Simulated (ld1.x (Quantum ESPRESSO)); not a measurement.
## Building the ultrasoft potential for radium (BLYP, fully relativistic).

ld1.x (Quantum ESPRESSO) 7.5 was run on this input:

```
&input
   title='Ra', zed=88., rel=2, dft='BLYP', iswitch=3,
   config='[Rn] 6d0.5 7s1.5 7p0', rel_dist='average',
   nld=5, rlderiv=4.95, eminld=-5.0, emaxld=5.0, deld=0.02
 /
 &inputp
   pseudotype=3, tm=.true., lloc=-2, rcloc=3.00,
   nlcc=.true., new_core_ps=.true.,
   file_pseudopw='Ra.UPF', file_wfcaegen='ae.wfc', file_wfcncgen='nc.wfc', file_beta='beta', file_chi='chi', file_wfcusgen='us.wfc'
 /
6
6S  1  0   2.00   0.00  2.40  2.55  0.0
7S  2  0   1.50   0.00  2.40  2.55  0.0
6P  2  1   6.00   0.00  2.75  3.40  0.0
7P  3  1   0.00   0.00  2.75  3.40  0.0
6D  3  2   0.50   0.00  3.65  4.55  0.0
6D  3  2   0.00   3.70  3.65  4.55  0.0
 &test
   configts(1)='6s2 6p6 6d0.5 7s1.5 7p0'
 /
```

Command:

```bash
ld1.x < Ra.in > Ra.out
```

Output (shortened: banner, matrices, multipoles, cross overlaps and the repeated all-electron block are left out):

```
Program LD1 v.7.5
 classical turning point too close to mesh           7           0          -1
 classical turning point too close to mesh           7           1           1
 classical turning point too close to mesh           7           1          -2
     --------------------------- All-electron run ----------------------------

     Ra
     dirac relativistic calculation

     atomic number is 88.00
     dft =BLYP   lsd =0 sic =0 latt =0  beta=0.20 tr2=1.0E-14
     Exchange-correlation= BLYP
                           (   1   3   1   3   0   0   0)
     mesh =1287 r(mesh) =  99.25211 a.u. xmin = -7.00 dx = 0.01250
     1 Ry =  13.60569312 eV, c = 137.03599908

     n l j   nl                  e(Ry)          e(Ha)          e(eV)
     Spin orbit split results
     1 0 0.5 1S 1( 2.00)     -7646.1867     -3823.0933   -104031.6693
     2 0 0.5 2S 1( 2.00)     -1403.6582      -701.8291    -19097.7431
     2 1 0.5 2P 1( 2.00)     -1351.2586      -675.6293    -18384.8105
     2 1 1.5 2P 1( 4.00)     -1125.0682      -562.5341    -15307.3324
     3 0 0.5 3S 1( 2.00)      -348.0470      -174.0235     -4735.4206
     3 1 0.5 3P 1( 2.00)      -324.3288      -162.1644     -4412.7184
     3 1 1.5 3P 1( 4.00)      -272.8400      -136.4200     -3712.1772
     4 0 0.5 4S 1( 2.00)       -85.3144       -42.6572     -1160.7614
     4 1 0.5 4P 1( 2.00)       -74.7942       -37.3971     -1017.6273
     4 1 1.5 4P 1( 4.00)       -61.6845       -30.8422      -839.2603
     3 2 1.5 3D 1( 4.00)      -234.7786      -117.3893     -3194.3260
     3 2 2.5 3D 1( 6.00)      -224.1071      -112.0535     -3049.1320
     5 0 0.5 5S 1( 2.00)       -17.6984        -8.8492      -240.7992
     5 1 0.5 5P 1( 2.00)       -13.7898        -6.8949      -187.6196
     5 1 1.5 5P 1( 4.00)       -10.9103        -5.4552      -148.4429
     4 2 1.5 4D 1( 4.00)       -44.7837       -22.3919      -609.3133
     4 2 2.5 4D 1( 6.00)       -42.3503       -21.1751      -576.2050
     6 0 0.5 6S 1( 2.00)        -2.5192        -1.2596       -34.2760
     5 2 1.5 5D 1( 4.00)        -5.2568        -2.6284       -71.5222
     5 2 2.5 5D 1( 6.00)        -4.8488        -2.4244       -65.9710
     4 3 2.5 4F 1( 6.00)       -20.2254       -10.1127      -275.1805
     4 3 3.5 4F 1( 8.00)       -19.6205        -9.8102      -266.9499
     6 1 0.5 6P 1( 2.00)        -1.4888        -0.7444       -20.2566
     6 1 1.5 6P 1( 4.00)        -1.0762        -0.5381       -14.6423
     6 2 1.5 6D 1( 0.20)        -0.0879        -0.0440        -1.1961
     6 2 2.5 6D 1( 0.30)        -0.0719        -0.0360        -0.9786
     7 0 0.5 7S 1( 1.50)        -0.2256        -0.1128        -3.0695
     7 1 0.5 7P 1( 0.00)        -0.0829        -0.0414        -1.1274
     7 1 1.5 7P 1( 0.00)        -0.0580        -0.0290        -0.7885
     Averaged results
     1 0     1S 1( 2.00)     -7646.1867     -3823.0933   -104031.6693
     2 0     2S 1( 2.00)     -1403.6582      -701.8291    -19097.7431
     2 1     2P 1( 6.00)     -1200.4650      -600.2325    -16333.1585
     3 0     3S 1( 2.00)      -348.0470      -174.0235     -4735.4206
     3 1     3P 1( 6.00)      -290.0029      -145.0015     -3945.6910
     4 0     4S 1( 2.00)       -85.3144       -42.6572     -1160.7614
     4 1     4P 1( 6.00)       -66.0544       -33.0272      -898.7160
     3 2     3D 1(10.00)      -228.3757      -114.1878     -3107.2096
     5 0     5S 1( 2.00)       -17.6984        -8.8492      -240.7992
     5 1     5P 1( 6.00)       -11.8702        -5.9351      -161.5018
     4 2     4D 1(10.00)       -43.3237       -21.6618      -589.4483
     6 0     6S 1( 2.00)        -2.5192        -1.2596       -34.2760
     5 2     5D 1(10.00)        -5.0120        -2.5060       -68.1915
     4 3     4F 1(14.00)       -19.8797        -9.9399      -270.4773
     6 1     6P 1( 6.00)        -1.2137        -0.6069       -16.5138
     6 2     6D 1( 0.50)        -0.0783        -0.0392        -1.0656
     7 0     7S 1( 1.50)        -0.2256        -0.1128        -3.0695
     7 1     7P 1( 0.00)        -0.0663        -0.0331        -0.9015

     final scf error:  7.5E-15 reached in  40 iterations

     Etot =  -50102.931836 Ry,  -25051.465918 Ha, -681685.115124 eV

     Ekin =   60107.635573 Ry,   30053.817787 Ha,  817806.043958 eV
     Encl = -128228.464665 Ry,  -64114.232332 Ha,-1744637.139864 eV
     Eh   =   18903.799614 Ry,    9451.899807 Ha,  257199.296407 eV
     Exc  =    -885.902358 Ry,    -442.951179 Ha,  -12053.315625 eV

     normalization and overlap integrals

     s(1S/1S) =  1.000000  <r> =   0.0145  <r2> =    0.0003  r(max) =   0.0087
     s(2S/2S) =  1.000000  <r> =   0.0604  <r2> =    0.0044  r(max) =   0.0516
     s(2P/2P) =  1.000000  <r> =   0.0492  <r2> =    0.0031  r(max) =   0.0382
     s(2P/2P) =  1.000000  <r> =   0.0589  <r2> =    0.0042  r(max) =   0.0461
     s(3S/3S) =  1.000000  <r> =   0.1571  <r2> =    0.0284  r(max) =   0.1455
     s(3P/3P) =  1.000000  <r> =   0.1480  <r2> =    0.0256  r(max) =   0.1350
     s(3P/3P) =  1.000000  <r> =   0.1655  <r2> =    0.0318  r(max) =   0.1530
     s(4S/4S) =  1.000000  <r> =   0.3436  <r2> =    0.1334  r(max) =   0.3280
     s(4P/4P) =  1.000000  <r> =   0.3429  <r2> =    0.1340  r(max) =   0.3239
     s(4P/4P) =  1.000000  <r> =   0.3786  <r2> =    0.1629  r(max) =   0.3580
     s(3D/3D) =  1.000000  <r> =   0.1431  <r2> =    0.0240  r(max) =   0.1177
     s(3D/3D) =  1.000000  <r> =   0.1484  <r2> =    0.0257  r(max) =   0.1222
     s(5S/5S) =  1.000000  <r> =   0.7320  <r2> =    0.5994  r(max) =   0.6857
     s(5P/5P) =  1.000000  <r> =   0.7680  <r2> =    0.6628  r(max) =   0.7119
     s(5P/5P) =  1.000000  <r> =   0.8495  <r2> =    0.8108  r(max) =   0.7868
     s(4D/4D) =  1.000000  <r> =   0.3779  <r2> =    0.1647  r(max) =   0.3448
     s(4D/4D) =  1.000000  <r> =   0.3889  <r2> =    0.1742  r(max) =   0.3535
     s(6S/6S) =  1.000000  <r> =   1.6778  <r2> =    3.1515  r(max) =   1.5260
     s(5D/5D) =  1.000000  <r> =   0.9795  <r2> =    1.0934  r(max) =   0.8695
     s(5D/5D) =  1.000000  <r> =   1.0107  <r2> =    1.1644  r(max) =   0.8915
     s(4F/4F) =  1.000000  <r> =   0.3851  <r2> =    0.1749  r(max) =   0.3043
     s(4F/4F) =  1.000000  <r> =   0.3907  <r2> =    0.1800  r(max) =   0.3120
     s(6P/6P) =  1.000000  <r> =   1.9200  <r2> =    4.1617  r(max) =   1.6865
     s(6P/6P) =  1.000000  <r> =   2.1862  <r2> =    5.4101  r(max) =   1.8873
     s(6D/6D) =  1.000000  <r> =   4.2962  <r2> =   22.7329  r(max) =   2.9972
     s(6D/6D) =  1.000000  <r> =   4.6247  <r2> =   26.4784  r(max) =   3.1905
     s(7S/7S) =  1.000000  <r> =   4.7812  <r2> =   25.9308  r(max) =   4.0457
     s(7P/7P) =  1.000000  <r> =   6.5768  <r2> =   49.8910  r(max) =   5.3933
     s(7P/7P) =  1.000000  <r> =   7.6423  <r2> =   67.5127  r(max) =   6.1883

     ------------------------ End of All-electron run ------------------------

     --------------------- Generating US pseudopotential ---------------------

      Generating local potential from pseudized AE potential:
      Matching radius rcloc =   3.0000
      Enforcing V''(0)=0 (lloc=-2)

      Local pseudo, rcloc= 2.997 Estimated cut-off energy=     3.61 Ry

      Computing core charge for nlcc:

       r > 1.35 : true rho core
      Core charge pseudized with two Bessel functions
      Integrated core pseudo-charge :  23.36

     Fully relativistic calculation: |psi|^2

     Wfc 6S LC norm =  0.99978269 SC norm =  0.00021731 missing  0.00000000

     Wfc 7S LC norm =  0.99997470 SC norm =  0.00002456 missing  0.00000074

     Wfc 6P LC norm =  0.99983519 SC norm =  0.00016480 missing  0.00000000

     Wfc 6P LC norm =  0.99987286 SC norm =  0.00012712 missing  0.00000002

     Wfc 7P LC norm =  0.99998748 SC norm =  0.00001245 missing  0.00000007

     Wfc 7P LC norm =  0.99999069 SC norm =  0.00000811 missing  0.00000119

     Wfc 6D LC norm =  0.99996690 SC norm =  0.00003309 missing  0.00000001

     Wfc 6D LC norm =  0.99997156 SC norm =  0.00002706 missing  0.00000138

      Wfc   6S  rcut= 2.393  Using Troullier-Martins method
      Wfc-us  6S rcutus= 2.580  Estimated cut-off energy=     8.26 Ry

      Wfc   7S  rcut= 2.393  Using Troullier-Martins method
      Wfc-us  7S rcutus= 2.580  Estimated cut-off energy=    16.40 Ry

      Wfc   6P  rcut= 2.781  Using Troullier-Martins method
      Wfc-us  6P rcutus= 3.396  Estimated cut-off energy=     7.60 Ry

      Wfc   6P  rcut= 2.781  Using Troullier-Martins method
      Wfc-us  6P rcutus= 3.396  Estimated cut-off energy=     7.40 Ry

      Wfc   7P  rcut= 2.781  Using Troullier-Martins method
      Wfc-us  7P rcutus= 3.396  Estimated cut-off energy=    14.21 Ry

      Wfc   7P  rcut= 2.781  Using Troullier-Martins method
      Wfc-us  7P rcutus= 3.396  Estimated cut-off energy=    13.61 Ry

      Wfc   6D  rcut= 3.661  Using Troullier-Martins method
      Wfc-us  6D rcutus= 4.584  Estimated cut-off energy=     5.45 Ry

      Wfc   6D  rcut= 3.661  Using Troullier-Martins method
      Wfc-us  6D rcutus= 4.584  Estimated cut-off energy=     5.42 Ry

      Wfc   6D  rcut= 3.661  Using Troullier-Martins method
      Wfc-us  6D rcutus= 4.584  Estimated cut-off energy=    10.39 Ry

      Wfc   6D  rcut= 3.661  Using Troullier-Martins method
      Wfc-us  6D rcutus= 4.584  Estimated cut-off energy=    10.21 Ry

     ------------------- End of pseudopotential generation -------------------

 classical turning point too close to mesh           7           0          -1
 classical turning point too close to mesh           7           1           1
 classical turning point too close to mesh           7           1          -2
     Computing logarithmic derivative in   4.97255

       Warning: n=1, l=0 expected 0 nodes, found 1
       Setting wfc to zero for this iteration
       (This warning will only be printed once per wavefunction)

       Warning: n=2, l=1 expected 0 nodes, found 1
       Setting wfc to zero for this iteration
       (This warning will only be printed once per wavefunction)

     Computing logarithmic derivative in   4.97255
     Computing the partial wave expansion
     R is outside the sphere for l=    0 j= 0.50
     R is outside the sphere for l=    0 j= 0.50
     R is outside the sphere for l=    1 j= 0.50
     R is outside the sphere for l=    1 j= 0.50
     R is outside the sphere for l=    1 j= 1.50
     R is outside the sphere for l=    1 j= 1.50
     R is outside the sphere for l=    2 j= 1.50
     R is outside the sphere for l=    2 j= 1.50
     R is outside the sphere for l=    2 j= 2.50
     R is outside the sphere for l=    2 j= 2.50

     ---------------------- Testing the pseudopotential ----------------------

     Ra
     dirac relativistic calculation

     atomic number is 88.00   valence charge is 10.00
     dft =BLYP   lsd =0 sic =0 latt =0  beta=0.20 tr2=1.0E-14
     mesh =1287 r(mesh) =  99.25211 xmin = -7.00 dx = 0.01250

     n l  j  nl             e AE (Ry)       e PS (Ry)    De AE-PS (Ry)
     1 0 0.5 6S   1( 2.00)       -2.51924       -2.60576        0.08652  !
     2 1 0.5 6P   1( 2.00)       -1.48884       -1.56994        0.08110  !
     2 1 1.5 6P   1( 4.00)       -1.07619       -1.15239        0.07620  !
     3 2 1.5 6D   1( 0.20)       -0.08791       -0.13634        0.04843  !
     3 2 2.5 6D   1( 0.30)       -0.07193       -0.11750        0.04557  !
     2 0 0.5 7S   1( 1.50)       -0.22560       -0.18311       -0.04250  !
     3 1 0.5 7P   1( 0.00)       -0.08287       -0.07914       -0.00373
     3 1 1.5 7P   1( 0.00)       -0.05795       -0.06341        0.00545  !

     eps = 5.3E-15  iter = 54

     Etot =  -50102.931836 Ry,  -25051.465918 Ha, -681685.115124 eV
     Etotps =  -103.329236 Ry,     -51.664618 Ha,   -1405.865872 eV

     Ekin =      11.204957 Ry,       5.602478 Ha,     152.451204 eV
     Encl =     -81.242594 Ry,     -40.621297 Ha,   -1105.361803 eV
     Ehrt =      36.868513 Ry,      18.434257 Ha,     501.621679 eV
     Ecxc =     -63.620268 Ry,     -31.810134 Ha,    -865.597838 eV
     (Ecc =     -54.388608 Ry,     -27.194304 Ha,    -739.994716 eV)
     Epseu=      -6.539844 Ry,      -3.269922 Ha,     -88.979114 eV

     ---------------------- End of pseudopotential test ----------------------
```

Generation and configuration tests took about 3.2 s on one core of a shared server CPU.

Transferability test of the new file with ld1.x, input:

```
&input
   title='Ra', zed=88., rel=2, dft='BLYP', iswitch=2,
   config='[Rn] 6d0.5 7s1.5 7p0', rel_dist='average'
 /
 &test
   file_pseudo='Ra.UPF', nconf=8,
   configts(1)='6s2 6p6 6d0.5 7s1.5 7p0',
   configts(2)='6s2 6p6 6d0 7s2 7p0',
   configts(3)='6s2 6p6 6d0 7s1 7p0',
   configts(4)='6s2 6p6 6d0 7s0 7p0',
   configts(5)='6s2 6p6 6d0 7s1.5 7p0',
   configts(6)='6s2 6p6 6d0 7s0 7p2',
   configts(7)='6s2 6p6 6d0 7s0 7p1',
   configts(8)='6s1 6p6 6d0 7s2 7p0'
 /
```

```bash
ld1.x < Ra.test.in > Ra.test.out
```

Pseudopotential blocks of its output, shortened (energy terms left out; the distinct warnings before each block abridged to one line each):

```
     Warning: n=1, l=0 expected 0 nodes, found 1
     Warning: n=2, l=1 expected 0 nodes, found 1
     ---------------------- Testing the pseudopotential ----------------------

     n l  j  nl             e AE (Ry)       e PS (Ry)    De AE-PS (Ry)
     1 0 0.5 6S   1( 2.00)       -2.51924       -2.60576        0.08652  !
     2 1 0.5 6P   1( 2.00)       -1.48884       -1.56994        0.08110  !
     2 1 1.5 6P   1( 4.00)       -1.07619       -1.15239        0.07620  !
     3 2 1.5 6D   1( 0.20)       -0.08791       -0.13634        0.04843  !
     3 2 2.5 6D   1( 0.30)       -0.07193       -0.11750        0.04557  !
     2 0 0.5 7S   1( 1.50)       -0.22560       -0.18311       -0.04250  !
     3 1 0.5 7P   1( 0.00)       -0.08287       -0.07914       -0.00373
     3 1 1.5 7P   1( 0.00)       -0.05795       -0.06341        0.00545  !

     eps = 6.0E-15  iter = 64

     Etot =  -50102.931836 Ry,  -25051.465918 Ha, -681685.115125 eV
     Etotps =  -103.329236 Ry,     -51.664618 Ha,   -1405.865872 eV

     ---------------------- End of pseudopotential test ----------------------

          ---------------------- Testing the pseudopotential ----------------------

     n l  j  nl             e AE (Ry)       e PS (Ry)    De AE-PS (Ry)
     1 0 0.5 6S   1( 2.00)       -2.53644       -2.65826        0.12182  !
     2 1 0.5 6P   1( 2.00)       -1.50500       -1.62089        0.11589  !
     2 1 1.5 6P   1( 4.00)       -1.09099       -1.20055        0.10956  !
     3 2 1.5 6D   1( 0.00)       -0.09466       -0.12306        0.02840  !
     3 2 2.5 6D   1( 0.00)       -0.07784       -0.10119        0.02335  !
     2 0 0.5 7S   1( 2.00)       -0.23026       -0.19848       -0.03178  !
     3 1 0.5 7P   1( 0.00)       -0.08435       -0.08850        0.00415
     3 1 1.5 7P   1( 0.00)       -0.05814       -0.07086        0.01273  !

     eps = 5.2E-15  iter = 39

     Etot =  -50103.005096 Ry,  -25051.502548 Ha, -681686.111872 eV
     Etotps =  -103.355312 Ry,     -51.677656 Ha,   -1406.220659 eV
     dEtot_ae =      -0.073260 Ry
     dEtot_ps =      -0.026076 Ry,   Delta E=      -0.047183 Ry

     ---------------------- End of pseudopotential test ----------------------

          ---------------------- Testing the pseudopotential ----------------------

     n l  j  nl             e AE (Ry)       e PS (Ry)    De AE-PS (Ry)
     1 0 0.5 6S   1( 2.00)       -2.95478       -3.02844        0.07366  !
     2 1 0.5 6P   1( 2.00)       -1.92076       -1.98800        0.06724  !
     2 1 1.5 6P   1( 4.00)       -1.50281       -1.56462        0.06181  !
     3 2 1.5 6D   1( 0.00)       -0.45686       -0.49683        0.03996  !
     3 2 2.5 6D   1( 0.00)       -0.43308       -0.47144        0.03835  !
     2 0 0.5 7S   1( 1.00)       -0.56542       -0.48638       -0.07904  !
     3 1 0.5 7P   1( 0.00)       -0.37592       -0.34223       -0.03368  !
     3 1 1.5 7P   1( 0.00)       -0.32763       -0.31309       -0.01454  !

     eps = 7.6E-15  iter = 21

     Etot =  -50102.611200 Ry,  -25051.305600 Ha, -681680.752652 eV
     Etotps =  -103.015926 Ry,     -51.507963 Ha,   -1401.603078 eV
     dEtot_ae =       0.320636 Ry
     dEtot_ps =       0.313310 Ry,   Delta E=       0.007326 Ry

     ---------------------- End of pseudopotential test ----------------------

          ---------------------- Testing the pseudopotential ----------------------

     n l  j  nl             e AE (Ry)       e PS (Ry)    De AE-PS (Ry)
     1 0 0.5 6S   1( 2.00)       -3.44044       -3.46046        0.02002  !
     2 1 0.5 6P   1( 2.00)       -2.40133       -2.41450        0.01318  !
     2 1 1.5 6P   1( 4.00)       -1.97627       -1.98547        0.00920  !
     3 2 1.5 6D   1( 0.00)       -0.87387       -0.87121       -0.00267
     3 2 2.5 6D   1( 0.00)       -0.84340       -0.84024       -0.00316
     2 0 0.5 7S   1( 0.00)       -0.93653       -0.79316       -0.14336  !
     3 1 0.5 7P   1( 0.00)       -0.70137       -0.60646       -0.09491  !
     3 1 1.5 7P   1( 0.00)       -0.62807       -0.55942       -0.06865  !

     eps = 9.6E-15  iter = 16

     Etot =  -50101.861753 Ry,  -25050.930876 Ha, -681670.555896 eV
     Etotps =  -102.374493 Ry,     -51.187246 Ha,   -1392.875931 eV
     dEtot_ae =       1.070084 Ry
     dEtot_ps =       0.954743 Ry,   Delta E=       0.115340 Ry

     ---------------------- End of pseudopotential test ----------------------

          ---------------------- Testing the pseudopotential ----------------------

     n l  j  nl             e AE (Ry)       e PS (Ry)    De AE-PS (Ry)
     1 0 0.5 6S   1( 2.00)       -2.73600       -2.83455        0.09855  !
     2 1 0.5 6P   1( 2.00)       -1.70354       -1.79593        0.09239  !
     2 1 1.5 6P   1( 4.00)       -1.28793       -1.37436        0.08643  !
     3 2 1.5 6D   1( 0.00)       -0.26742       -0.32424        0.05682  !
     3 2 2.5 6D   1( 0.00)       -0.24693       -0.30120        0.05427  !
     2 0 0.5 7S   1( 1.50)       -0.39192       -0.33786       -0.05407  !
     3 1 0.5 7P   1( 0.00)       -0.22356       -0.21088       -0.01268  !
     3 1 1.5 7P   1( 0.00)       -0.18605       -0.18749        0.00144

     eps = 2.8E-15  iter = 21

     Etot =  -50102.850108 Ry,  -25051.425054 Ha, -681684.003155 eV
     Etotps =  -103.221664 Ry,     -51.610832 Ha,   -1404.402289 eV
     dEtot_ae =       0.081728 Ry
     dEtot_ps =       0.107571 Ry,   Delta E=      -0.025843 Ry

     ---------------------- End of pseudopotential test ----------------------

          ---------------------- Testing the pseudopotential ----------------------

     n l  j  nl             e AE (Ry)       e PS (Ry)    De AE-PS (Ry)
     1 0 0.5 6S   1( 2.00)       -2.72450       -2.81808        0.09358  !
     2 1 0.5 6P   1( 2.00)       -1.68957       -1.77471        0.08514  !
     2 1 1.5 6P   1( 4.00)       -1.27014       -1.34869        0.07855  !
     3 2 1.5 6D   1( 0.00)       -0.22246       -0.27237        0.04991  !
     3 2 2.5 6D   1( 0.00)       -0.19972       -0.24725        0.04753  !
     2 0 0.5 7S   1( 0.00)       -0.33412       -0.27208       -0.06203  !
     3 1 0.5 7P   1( 0.67)       -0.16376       -0.14709       -0.01667  !
     3 1 1.5 7P   1( 1.33)       -0.12731       -0.12616       -0.00115

     eps = 6.3E-15  iter = 38

     Etot =  -50102.645575 Ry,  -25051.322787 Ha, -681681.220343 eV
     Etotps =  -103.093085 Ry,     -51.546542 Ha,   -1402.652875 eV
     dEtot_ae =       0.286261 Ry
     dEtot_ps =       0.236151 Ry,   Delta E=       0.050110 Ry

     ---------------------- End of pseudopotential test ----------------------

          ---------------------- Testing the pseudopotential ----------------------

     n l  j  nl             e AE (Ry)       e PS (Ry)    De AE-PS (Ry)
     1 0 0.5 6S   1( 2.00)       -3.04614       -3.11150        0.06537  !
     2 1 0.5 6P   1( 2.00)       -2.01000       -2.06745        0.05745  !
     2 1 1.5 6P   1( 4.00)       -1.58898       -1.64070        0.05173  !
     3 2 1.5 6D   1( 0.00)       -0.52214       -0.55328        0.03114  !
     3 2 2.5 6D   1( 0.00)       -0.49634       -0.52609        0.02974  !
     2 0 0.5 7S   1( 0.00)       -0.61828       -0.52726       -0.09102  !
     3 1 0.5 7P   1( 0.33)       -0.42171       -0.37822       -0.04350  !
     3 1 1.5 7P   1( 0.67)       -0.37073       -0.34826       -0.02247  !

     eps = 7.7E-15  iter = 32

     Etot =  -50102.385306 Ry,  -25051.192653 Ha, -681677.679205 eV
     Etotps =  -102.849559 Ry,     -51.424779 Ha,   -1399.339531 eV
     dEtot_ae =       0.546530 Ry
     dEtot_ps =       0.479677 Ry,   Delta E=       0.066853 Ry

     ---------------------- End of pseudopotential test ----------------------

          Warning: n=3, l=1 expected 1 nodes, found 2
     Warning: n=3, l=2 expected 0 nodes, found 1
     ---------------------- Testing the pseudopotential ----------------------

     n l  j  nl             e AE (Ry)       e PS (Ry)    De AE-PS (Ry)
     1 0 0.5 6S   1( 1.00)       -3.28883       -3.50688        0.21805  !
     2 1 0.5 6P   1( 2.00)       -2.21960       -2.40208        0.18248  !
     2 1 1.5 6P   1( 4.00)       -1.76553       -1.92439        0.15886  !
     3 2 1.5 6D   1( 0.00)       -0.60207       -0.68222        0.08015  !
     3 2 2.5 6D   1( 0.00)       -0.56888       -0.64443        0.07555  !
     2 0 0.5 7S   1( 2.00)       -0.65744       -0.57854       -0.07890  !
     3 1 0.5 7P   1( 0.00)       -0.43866       -0.50659        0.06793  !
     3 1 1.5 7P   1( 0.00)       -0.37853       -0.35897       -0.01955  !

     eps = 7.9E-15  iter = 30

     Etot =  -50100.100040 Ry,  -25050.050020 Ha, -681646.586577 eV
     Etotps =  -100.282780 Ry,     -50.141390 Ha,   -1364.416732 eV
     dEtot_ae =       2.831796 Ry
     dEtot_ps =       3.046456 Ry,   Delta E=      -0.214660 Ry

     ---------------------- End of pseudopotential test ----------------------
```
